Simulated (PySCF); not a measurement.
PySCF input for CH5FO2Si2, SMILES C(O[SiH2][SiH2]F)=O, B3LYP/def2-TZVP. Coordinates come from a B3LYP-D3(BJ)/def2-SVP optimisation. The structure was generated by enumeration, and PubChem lists no compound with its InChIKey, so it may never have been made. Other conformers were not sampled.

```python
import numpy as np
from pyscf import gto, scf, dft, lo
from pyscf.data import radii
from pyscf.prop.polarizability import rks as pol

mol = gto.M(
    atom='''
    O     1.12945472    1.14944718    0.91532863
    C     1.87254585    0.93000497   -0.00754069
    O     1.65574301    0.02221965   -0.95806107
    Si    0.25208381   -0.99740794   -0.90822224
    Si   -1.57934722    0.09338300    0.08362246
    F    -1.55248421   -0.13375210    1.69626708
    H     2.82815944    1.46875910   -0.17632073
    H     0.02482799   -1.33029406   -2.33914785
    H     0.62603055   -2.22914515   -0.15955814
    H    -2.83407883   -0.54499386   -0.41617433
    H    -1.60775057    1.54242779   -0.24370236
    ''',
    basis='def2-TZVP',
    charge=0,
    spin=0,
    max_memory=1600,
    verbose=4,
)
mf = dft.RKS(mol, xc='b3lyp').density_fit(auxbasis='def2-universal-jkfit')
mf.grids.level = 3
mf.conv_tol = 1e-10
mf.max_cycle = 100
mf.kernel()
mf.analyze()

# [left out here: the lines that compute and print the populations, bond orders and multipoles]
```

It prints:

```
PySCF version 2.14.0

[INPUT] verbose = 4
[INPUT] num. atoms = 11
[INPUT] num. electrons = 64
[INPUT] charge = 0
[INPUT] spin (= nelec alpha-beta = 2S) = 0
[INPUT] symmetry False subgroup None
[INPUT] Mole.unit = angstrom
[INPUT] Symbol           X                Y                Z      unit          X                Y                Z       unit  Magmom
[INPUT]  1 O      1.129454720000   1.149447180000   0.915328630000 AA    2.134360090897   2.172140364854   1.729720424673 Bohr   0.0
[INPUT]  2 C      1.872545850000   0.930004970000  -0.007540690000 AA    3.538598812191   1.757454687784  -0.014249838890 Bohr   0.0
[INPUT]  3 O      1.655743010000   0.022219650000  -0.958061070000 AA    3.128900821563   0.041989053084  -1.810473032908 Bohr   0.0
[INPUT]  4 Si     0.252083810000  -0.997407940000  -0.908222240000 AA    0.476369361337  -1.884827841067  -1.716291293839 Bohr   0.0
[INPUT]  5 Si    -1.579347220000   0.093383000000   0.083622460000 AA   -2.984533701393   0.176468294690   0.158023547262 Bohr   0.0
[INPUT]  6 F     -1.552484210000  -0.133752100000   1.696267080000 AA   -2.933769969612  -0.252754837585   3.205480215316 Bohr   0.0
[INPUT]  7 H      2.828159440000   1.468759100000  -0.176320730000 AA    5.344446778203   2.775552441963  -0.333197889783 Bohr   0.0
[INPUT]  8 H      0.024827990000  -1.330294060000  -2.339147850000 AA    0.046918101323  -2.513891438536  -4.420348801365 Bohr   0.0
[INPUT]  9 H      0.626030550000  -2.229145150000  -0.159558140000 AA    1.183026285111  -4.212473825403  -0.301521185545 Bohr   0.0
[INPUT] 10 H     -2.834078830000  -0.544993860000  -0.416174330000 AA   -5.355632804128  -1.029889134970  -0.786455503774 Bohr   0.0
[INPUT] 11 H     -1.607750570000   1.542427790000  -0.243702360000 AA   -3.038208253913   2.914766090018  -0.460530716310 Bohr   0.0

nuclear repulsion = 371.282893919041
number of shells = 90
number of NR pGTOs = 350
number of NR cGTOs = 228
basis = def2-TZVP
ecp = {}


[...]
MO #203 energy= 6.52828269794172   occ= 0
MO #204 energy= 6.71137904706928   occ= 0
MO #205 energy= 6.71421542514178   occ= 0
MO #206 energy= 6.78055185602893   occ= 0
MO #207 energy= 6.8598354397162    occ= 0
MO #208 energy= 6.87144606532993   occ= 0
MO #209 energy= 6.87534027770272   occ= 0
MO #210 energy= 6.88330383814379   occ= 0
MO #211 energy= 6.88523654675179   occ= 0
MO #212 energy= 6.91795970422866   occ= 0
MO #213 energy= 6.93222867045443   occ= 0
MO #214 energy= 6.99461532813286   occ= 0
MO #215 energy= 7.08392250474787   occ= 0
MO #216 energy= 7.10998733076323   occ= 0
MO #217 energy= 7.14842999021462   occ= 0
MO #218 energy= 8.30711038897426   occ= 0
MO #219 energy= 8.31310386103319   occ= 0
MO #220 energy= 8.55629598067561   occ= 0
MO #221 energy= 8.56278088558178   occ= 0
MO #222 energy= 8.70810598726791   occ= 0
MO #223 energy= 10.7753456129703   occ= 0
MO #224 energy= 10.9527251814607   occ= 0
MO #225 energy= 22.8900283035338   occ= 0
MO #226 energy= 43.6154978329405   occ= 0
MO #227 energy= 43.7310400653503   occ= 0
MO #228 energy= 56.8796213391927   occ= 0
 ** Mulliken pop on meta-lowdin orthogonal AOs  **
 ** Mulliken pop  **
pop of  0 O 1s            1.99994
pop of  0 O 2s            1.68102
pop of  0 O 3s            0.00960
pop of  0 O 4s            0.00081
pop of  0 O 5s            0.00007
pop of  0 O 2px           1.58271
pop of  0 O 2py           1.62215
pop of  0 O 2pz           1.50968
pop of  0 O 3px           0.00516
pop of  0 O 3py           0.00358
pop of  0 O 3pz           0.00212
pop of  0 O 4px           0.00015
pop of  0 O 4py           0.00022
pop of  0 O 4pz           0.00018
pop of  0 O 3dxy          0.00141
pop of  0 O 3dyz          0.00238
pop of  0 O 3dz^2         0.00380
pop of  0 O 3dxz          0.00664
pop of  0 O 3dx2-y2       0.00150
pop of  0 O 4dxy          0.00007
pop of  0 O 4dyz          0.00013
pop of  0 O 4dz^2         0.00018
pop of  0 O 4dxz          0.00043
pop of  0 O 4dx2-y2       0.00011
pop of  0 O 4f-3          0.00007
pop of  0 O 4f-2          0.00018
pop of  0 O 4f-1          0.00006
pop of  0 O 4f+0          0.00010
pop of  0 O 4f+1          0.00051
pop of  0 O 4f+2          0.00028
pop of  0 O 4f+3          0.00004
pop of  1 C 1s            1.99990
pop of  1 C 2s            0.90936
pop of  1 C 3s            0.00929
pop of  1 C 4s            0.00165
pop of  1 C 5s            0.00032
pop of  1 C 2px           0.96563
pop of  1 C 2py           0.83307
pop of  1 C 2pz           0.78829
pop of  1 C 3px           0.00832
pop of  1 C 3py           0.00713
pop of  1 C 3pz           0.01725
pop of  1 C 4px           0.00120
pop of  1 C 4py           0.00056
pop of  1 C 4pz           0.00093
pop of  1 C 3dxy          0.00348
pop of  1 C 3dyz          0.00397
pop of  1 C 3dz^2         0.00522
pop of  1 C 3dxz          0.00340
pop of  1 C 3dx2-y2       0.00304
pop of  1 C 4dxy          0.00026
pop of  1 C 4dyz          0.00030
pop of  1 C 4dz^2         0.00035
pop of  1 C 4dxz          0.00014
pop of  1 C 4dx2-y2       0.00011
pop of  1 C 4f-3          0.00067
pop of  1 C 4f-2          0.00060
pop of  1 C 4f-1          0.00067
pop of  1 C 4f+0          0.00030
pop of  1 C 4f+1          0.00091
pop of  1 C 4f+2          0.00089
pop of  1 C 4f+3          0.00008
pop of  2 O 1s            1.99994
pop of  2 O 2s            1.62354
pop of  2 O 3s            0.00366
pop of  2 O 4s            0.00114
pop of  2 O 5s            0.00012
pop of  2 O 2px           1.69690
pop of  2 O 2py           1.54138
pop of  2 O 2pz           1.64938
pop of  2 O 3px           0.00481
pop of  2 O 3py           0.00413
pop of  2 O 3pz           0.00377
pop of  2 O 4px           0.00091
pop of  2 O 4py           0.00058
pop of  2 O 4pz           0.00044
pop of  2 O 3dxy          0.00186
pop of  2 O 3dyz          0.00301
pop of  2 O 3dz^2         0.00239
pop of  2 O 3dxz          0.00164
pop of  2 O 3dx2-y2       0.00125
pop of  2 O 4dxy          0.00034
pop of  2 O 4dyz          0.00018
pop of  2 O 4dz^2         0.00020
pop of  2 O 4dxz          0.00018
pop of  2 O 4dx2-y2       0.00019
pop of  2 O 4f-3          0.00024
pop of  2 O 4f-2          0.00018
pop of  2 O 4f-1          0.00029
pop of  2 O 4f+0          0.00006
pop of  2 O 4f+1          0.00007
pop of  2 O 4f+2          0.00019
pop of  2 O 4f+3          0.00013
pop of  3 Si 1s           1.99999
pop of  3 Si 2s           1.99965
pop of  3 Si 3s           1.08607
pop of  3 Si 4s           0.00449
pop of  3 Si 5s           0.00031
pop of  3 Si 2px          1.99984
pop of  3 Si 2py          1.99985
pop of  3 Si 2pz          1.99985
pop of  3 Si 3px          0.64874
pop of  3 Si 3py          0.72126
pop of  3 Si 3pz          0.85549
pop of  3 Si 4px          0.01057
pop of  3 Si 4py          0.00944
pop of  3 Si 4pz          0.01098
pop of  3 Si 5px          0.00117
pop of  3 Si 5py          0.00070
pop of  3 Si 5pz          0.00048
pop of  3 Si 6px          0.00007
pop of  3 Si 6py          0.00008
pop of  3 Si 6pz          0.00007
pop of  3 Si 3dxy         0.00985
pop of  3 Si 3dyz         0.00811
pop of  3 Si 3dz^2        0.00796
pop of  3 Si 3dxz         0.00739
pop of  3 Si 3dx2-y2      0.00885
pop of  3 Si 4dxy         0.00207
pop of  3 Si 4dyz         0.00199
pop of  3 Si 4dz^2        0.00224
pop of  3 Si 4dxz         0.00123
pop of  3 Si 4dx2-y2      0.00202
pop of  3 Si 4f-3         0.00102
pop of  3 Si 4f-2         0.00054
pop of  3 Si 4f-1         0.00051
pop of  3 Si 4f+0         0.00125
pop of  3 Si 4f+1         0.00031
pop of  3 Si 4f+2         0.00033
pop of  3 Si 4f+3         0.00042
pop of  4 Si 1s           1.99999
pop of  4 Si 2s           1.99965
pop of  4 Si 3s           1.05202
pop of  4 Si 4s           0.00573
pop of  4 Si 5s           0.00037
pop of  4 Si 2px          1.99986
pop of  4 Si 2py          1.99986
pop of  4 Si 2pz          1.99985
pop of  4 Si 3px          0.84536
pop of  4 Si 3py          0.84834
pop of  4 Si 3pz          0.40736
pop of  4 Si 4px          0.01001
pop of  4 Si 4py          0.01142
pop of  4 Si 4pz          0.01258
pop of  4 Si 5px          0.00043
pop of  4 Si 5py          0.00053
pop of  4 Si 5pz          0.00190
pop of  4 Si 6px          0.00006
pop of  4 Si 6py          0.00007
pop of  4 Si 6pz          0.00015
pop of  4 Si 3dxy         0.00687
pop of  4 Si 3dyz         0.01487
pop of  4 Si 3dz^2        0.00633
pop of  4 Si 3dxz         0.01665
pop of  4 Si 3dx2-y2      0.00564
pop of  4 Si 4dxy         0.00125
pop of  4 Si 4dyz         0.00133
pop of  4 Si 4dz^2        0.00433
pop of  4 Si 4dxz         0.00203
pop of  4 Si 4dx2-y2      0.00259
pop of  4 Si 4f-3         0.00142
pop of  4 Si 4f-2         0.00020
pop of  4 Si 4f-1         0.00051
pop of  4 Si 4f+0         0.00144
pop of  4 Si 4f+1         0.00075
pop of  4 Si 4f+2         0.00039
pop of  4 Si 4f+3         0.00015
pop of  5 F 1s            1.99996
pop of  5 F 2s            1.84653
pop of  5 F 3s            0.00142
pop of  5 F 4s            0.00048
pop of  5 F 5s            0.00004
pop of  5 F 2px           1.93499
pop of  5 F 2py           1.92844
pop of  5 F 2pz           1.77347
pop of  5 F 3px           0.00345
pop of  5 F 3py           0.00316
pop of  5 F 3pz           0.00053
pop of  5 F 4px           0.00015
pop of  5 F 4py           0.00016
pop of  5 F 4pz           0.00098
pop of  5 F 3dxy          0.00005
pop of  5 F 3dyz          0.00192
pop of  5 F 3dz^2         0.00434
pop of  5 F 3dxz          0.00178
pop of  5 F 3dx2-y2       0.00004
pop of  5 F 4dxy          0.00001
pop of  5 F 4dyz          0.00031
pop of  5 F 4dz^2         0.00078
pop of  5 F 4dxz          0.00028
pop of  5 F 4dx2-y2       0.00001
pop of  5 F 4f-3          0.00000
pop of  5 F 4f-2          0.00000
pop of  5 F 4f-1          0.00007
pop of  5 F 4f+0          0.00015
pop of  5 F 4f+1          0.00006
pop of  5 F 4f+2          0.00000
pop of  5 F 4f+3          0.00000
pop of  6 H 1s            0.88056
pop of  6 H 2s            0.00780
pop of  6 H 3s            0.00372
pop of  6 H 2px           0.00092
pop of  6 H 2py           0.00055
pop of  6 H 2pz           0.00036
pop of  7 H 1s            1.07905
pop of  7 H 2s            0.00365
pop of  7 H 3s            0.00058
pop of  7 H 2px           0.00015
pop of  7 H 2py           0.00024
pop of  7 H 2pz           0.00394
pop of  8 H 1s            1.07913
pop of  8 H 2s            0.00397
pop of  8 H 3s            0.00068
pop of  8 H 2px           0.00050
pop of  8 H 2py           0.00275
pop of  8 H 2pz           0.00113
pop of  9 H 1s            1.10666
pop of  9 H 2s            0.00346
pop of  9 H 3s            0.00106
pop of  9 H 2px           0.00326
pop of  9 H 2py           0.00088
pop of  9 H 2pz           0.00045
pop of  10 H 1s           1.08845
pop of  10 H 2s           0.00379
pop of  10 H 3s           0.00086
pop of  10 H 2px          0.00007
pop of  10 H 2py          0.00444
pop of  10 H 2pz          0.00023
 [note: PySCF takes these on meta-Lowdin orbitals]
 ** Mulliken atomic charges  **
charge of    0O =     -0.43528
charge of    1C =      0.43269
charge of    2O =     -0.54310
charge of    3Si =      0.59481
charge of    4Si =      0.73775
charge of    5F =     -0.50354
charge of    6H =      0.10608
charge of    7H =     -0.08762
charge of    8H =     -0.08815
charge of    9H =     -0.11579
charge of   10H =     -0.09784
Dipole moment(X, Y, Z, Debye):  0.74145, -0.42559, -2.50854
Mulliken charges [-0.3121  0.2572 -0.3318  0.3303  0.469  -0.3279  0.1085 -0.0411 -0.0347
 -0.0675 -0.0498] spin [0. 0. 0. 0. 0. 0. 0. 0. 0. 0. 0.]
lowdin charges [ 0.1073 -0.4588  0.1203  0.1884  0.1003 -0.0258  0.1188 -0.0324 -0.0316
 -0.0465 -0.0397] spin [0. 0. 0. 0. 0. 0. 0. 0. 0. 0. 0.]
meta_lowdin charges [-0.4353  0.4327 -0.5431  0.5948  0.7377 -0.5035  0.1061 -0.0876 -0.0882
 -0.1158 -0.0978] spin [0. 0. 0. 0. 0. 0. 0. 0. 0. 0. 0.]
IAO charges [-0.4436  0.4215 -0.5736  0.6803  0.843  -0.5387  0.1347 -0.12   -0.1192
 -0.1515 -0.133 ] spin [0. 0. 0. 0. 0. 0. 0. 0. 0. 0. 0.]
bond order O1-C2: Mayer 1.966, Wiberg (Lowdin) 2.728
bond order O1-O3: Mayer 0.042, Wiberg (Lowdin) 0.194
bond order C2-O3: Mayer 1.184, Wiberg (Lowdin) 1.819
bond order C2-Si4: Mayer 0.030, Wiberg (Lowdin) 0.216
bond order O3-Si4: Mayer 0.921, Wiberg (Lowdin) 1.280
bond order Si4-Si5: Mayer 0.923, Wiberg (Lowdin) 1.095
bond order Si5-F6: Mayer 1.053, Wiberg (Lowdin) 1.697
bond order C2-H7: Mayer 0.940, Wiberg (Lowdin) 0.880
bond order Si4-H8: Mayer 0.932, Wiberg (Lowdin) 0.938
bond order Si4-H9: Mayer 0.931, Wiberg (Lowdin) 0.937
bond order Si5-H10: Mayer 0.920, Wiberg (Lowdin) 0.940
bond order Si5-H11: Mayer 0.923, Wiberg (Lowdin) 0.945
dipole / D [ 0.7414 -0.4256 -2.5085] traceless quadrupole (Buckingham) / D A [[ 5.1406  2.1482  2.9795]
 [ 2.1482  2.0605 -2.4044]
 [ 2.9795 -2.4044 -7.2011]]
ESP charges [-0.4461  0.5119 -0.3805  0.3551  0.373  -0.2312  0.0577 -0.0653 -0.0398
 -0.0926 -0.0422]
Isotropic polarizability 69.9403311653
Polarizability anisotropy 12.76862402
 [note: both in bohr^3. This anisotropy is formed from the diagonal elements alone, so it depends on the molecule's orientation; the off-diagonal elements (xy 1.68, xz -3.47, yz 7.53) are left out, and the rotation-invariant anisotropy is considerably larger]
```

The calculation finished and met its thresholds.

Cost: around 2.4 core-minutes (rough).
